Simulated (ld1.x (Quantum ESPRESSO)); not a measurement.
Fr TM: all-electron and pseudo phase curves

| Quantity | Value |
| --- | --- |
| Element | Fr |
| Generator | ld1.x (Quantum ESPRESSO) 7.5 |
| Type | norm-conserving Troullier–Martins (Kleinman–Bylander form) |
| Functional | revPBE |
| Relativity | scalar-relativistic |
| Frozen core | [Xe] 4f14 5d10 6s2 |
| Valence charge | 7 |
| Reference configuration | 6p6 7s1 7p0 |
| Partial waves | 7s (bound): rc 3.40 bohr; 6p (bound): rc 3.15 bohr; 6d channel at 0.1 Ry: rc 3.30 bohr |
| Local potential | all-electron potential smoothed inside 2.50 bohr (lloc = -1) |
| Core correction | Bessel-smoothed model core inside 3.00 bohr |

The phase is arctan(r·u′/u) with u = r·R(r), unwrapped; energies in Ry, scanned from -3 to 5 Ry. A pole is an energy at which the radial function vanishes at the test radius. The pseudo phase is shifted by a multiple of π to meet the all-electron one at the reference energy, and phase errors are pseudo minus all-electron; the curves can meet again beyond the range given. Levels narrower than the energy grid can be missing from the lists of poles.

**Question.** For each channel, where are the poles, and over which energies does the pseudopotential scatter like the atom?

**Answer.**

```
channel  radius (bohr)  reference energy (Ry)  poles, all-electron      poles, pseudo  unbroken range about the reference energy with phases within 0.05 rad  phase error 1 Ry above the reference energy (rad)
      s           3.68                  -0.15          -2.05, 1.79  -2.69, 0.83, 3.06                                                            -1.8 to 0.1                                             -0.244
      p           3.68                  -0.90          -0.71, 3.01        -0.72, 2.34                                                              below 0.5                                             -0.012
      d           3.68                   0.10           0.91, 4.96         0.89, 3.89                                                              below 1.8                                             -0.009
```

Note: ghost state, extra bound levels that the all-electron valence spectrum of the same l lacks: s at -36.8 eV. A true bound ghost makes a file unfit for plane-wave use.

Phases in the p channel:

```csv
E (Ry),all-electron,pseudo
-3.00,1.398,1.398
-2.52,1.377,1.377
-2.04,1.342,1.342
-1.56,1.266,1.266
-1.08,0.593,0.590
-0.60,-1.645,-1.646
-0.12,-1.802,-1.807
0.36,-1.979,-2.009
0.84,-2.584,-2.890
1.32,-4.096,-4.311
1.80,-4.492,-4.588
2.28,-4.619,-4.700
2.76,-4.686,-4.790
3.24,-4.734,-4.941
3.72,-4.778,-6.216
4.20,-4.830,-7.622
4.68,-4.912,-7.766
```

The run behind this took 1.1 s of wall time on one thread (processor not recorded).
